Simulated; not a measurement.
Isoelectronic series with 56 electrons, each ion in its NIST ground configuration. Method: Dirac Kohn-Sham, PBE, spin-unpolarised, spherical densities, finite nucleus; open shells are shared between the two j in proportion to 2j + 1; Fermi nuclear charge, rms radius of each element as measured or else 0.836 A^(1/3) + 0.57 fm; computed with a radial shooting solver on a logarithmic mesh with Libxc functionals. Total energies (hartree) and orbital eigenvalues (hartree):

Pm5+: configuration [Kr] 4d10 4f3 5s2 5p5; E (hartree) -10020.9556; 4f7/2 -2.43517; 4f5/2 -2.45716; 4d5/2 -6.91880; 4d3/2 -7.08374
Dy10+: configuration [Kr] 4d10 4f8 5s2; E (hartree) -12138.1476; 4f7/2 -6.07153; 4f5/2 -6.11250; 4d5/2 -11.64804; 4d3/2 -11.90143
Lu15+: configuration [Kr] 4d10 4f10; E (hartree) -14501.2283; 4f7/2 -11.74333; 4f5/2 -11.81890; 4d5/2 -18.56404; 4d3/2 -18.95115
Os20+: configuration [Kr] 4d10 4f10; E (hartree) -17121.0185; 4f7/2 -19.60407; 4f5/2 -19.73558; 4d5/2 -27.71339; 4d3/2 -28.29679
Tl25+: configuration [Kr] 4d10 4f10; E (hartree) -20007.7658; 4f7/2 -29.13842; 4f5/2 -29.34865; 4d5/2 -38.53937; 4d3/2 -39.38751
Rn30+: configuration [Kr] 4d10 4f10; E (hartree) -23177.0479; 4f7/2 -40.29437; 4f5/2 -40.61128; 4d5/2 -51.00170; 4d3/2 -52.19682
Pa35+: configuration [Kr] 4d10 4f10; E (hartree) -26649.3753; 4f7/2 -53.04309; 4f5/2 -53.50030; 4d5/2 -65.08224; 4d3/2 -66.72214
Cm40+: configuration [Kr] 4d10 4f10; E (hartree) -30448.4339; 4f7/2 -67.36676; 4f5/2 -68.00401; 4d5/2 -80.77296; 4d3/2 -82.97283
Md45+: configuration [Kr] 4d10 4f10; E (hartree) -34605.7136; 4f7/2 -83.25310; 4f5/2 -84.11679; 4d5/2 -98.07075; 4d3/2 -100.9649

Run times: 9 timed runs behind this needed 0.15 to 0.22 s of wall time each (median 0.16 s), on one thread (processor not recorded).
